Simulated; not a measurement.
Values are calculated unless marked as measured or tabulated.
Kinetic energies: the exact non-interacting value of the Kohn-Sham orbitals and orbital-free approximations, as 100 (|E| - |E exact|)/|E exact|, negative where the magnitude is too small. Species: Pb4+ [Xe] 4f14 5d10; Am2+ [Rn] 5f7; Cs+ [Xe]. Code: a radial shooting solver on a logarithmic mesh with Libxc functionals. Model: non-relativistic Kohn-Sham, r2SCAN, spin-polarised, spherical densities, point nucleus; meta-GGA in the generalised Kohn-Sham scheme. Every spin shell is full or empty, so the densities are truly spherical. Functionals are evaluated on that one density, not self-consistently.

\begin{tabular}{lrrr}
functional & Pb4+ & Am2+ & Cs+ \\ \hline
exact (hartree) & 19520.8 & 27695.0 & 7553.89 \\
Thomas-Fermi & -4.57 & -4.35 & -5.16 \\
von Weizsacker & -64.87 & -66.58 & -59.70 \\
TF + vW/9 & -0.67 & -0.63 & -0.68 \\
LC94 & +0.03 & +0.05 & +0.06 \\
APBEK & +0.06 & +0.07 & +0.10 \\
revAPBEK & +0.19 & +0.19 & +0.27 \\
Perdew 92 & -0.66 & -0.63 & -0.67 \\
Pearson & -0.82 & -0.77 & -0.90 \\
DePristo-Kress & -0.19 & -0.18 & -0.12 \\
\end{tabular}

Time and hardware: 3 timed runs behind this took 0.14 to 0.2 s of wall time each, on one thread (processor not recorded).
